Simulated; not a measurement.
Cf63+, configuration [Ar] 3d10 4s2 4p5 (the NIST ground configuration). Calculated with a radial shooting solver on a logarithmic mesh with Libxc functionals: non-relativistic Kohn-Sham, TPSS, spin-polarised, spherical densities, point nucleus; open shells are filled with parallel spins first (spin-orbit coupling, left out, can overturn this in heavy ions); meta-GGA in the generalised Kohn-Sham scheme; relativity is left out, which matters for an element this heavy.

Unscreened Slater integrals over Kohn-Sham orbitals (cm^-1). They are taken over the spin-up orbitals. Empty in this configuration: 4d.

| integral | value |
|---|---|
| F0(4p,4p) | 669380 |
| F2(4p,4p) | 348140 |
| F0(4p,4s) | 662700 |
| G1(4p,4s) | 442110 |
| F0(4p,3d) | 848760 |
| F2(4p,3d) | 246080 |
| G1(4p,3d) | 78973 |
| G3(4p,3d) | 80234 |
| F0(4p,4d) | 684660 |
| F2(4p,4d) | 347990 |
| G1(4p,4d) | 413030 |
| G3(4p,4d) | 269990 |
| F0(4s,4s) | 656810 |
| F0(4s,3d) | 831210 |
| G2(4s,3d) | 73943 |
| F0(4s,4d) | 677300 |
| G2(4s,4d) | 310840 |
| F0(3d,3d) | 1558200 |
| F2(3d,3d) | 806970 |
| F4(3d,3d) | 522340 |
| F0(3d,4d) | 893960 |
| F2(3d,4d) | 278640 |
| F4(3d,4d) | 142450 |
| G0(3d,4d) | 85600 |
| G2(3d,4d) | 112330 |
| G4(3d,4d) | 89771 |
| F0(4d,4d) | 704580 |
| F2(4d,4d) | 359010 |
| F4(4d,4d) | 245620 |

Derived for the open shells (J is the average intra-shell exchange parameter used in DFT+U). 4p: J = F2/5 = 69630 cm^-1.

Timing: the run behind this took 0.12 s (wall time) on one thread (processor not recorded).
